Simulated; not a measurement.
The gradient vanishes at this geometry of [MoF5]+ (point group D3h).

```xyz
6

Mo     0.0003    -0.0001    -0.0003
F      1.2000    -0.7304     1.1229
F     -1.2033     0.7306    -1.1192
F      0.2048     1.5629     0.7990
F      1.0241    -0.4270    -1.3760
F     -1.2259    -1.1362     0.5736
```
Charge +1, spin multiplicity 1.

Task: Is this stationary point a minimum or a saddle point for r2SCAN/def2-TZVP with def2 ECPs, unrestricted as run? Give the evidence from the Hessian.

Result: Minimum. Vibrational wavenumbers (cm⁻¹): 97, 99, 234, 234, 282, 319, 320, 718, 795, 807, 836, 836. No other multiplicity that converged ends lower. At this point <S²> = 0.00. Spin–orbit coupling is left out, which matters for heavy atoms.
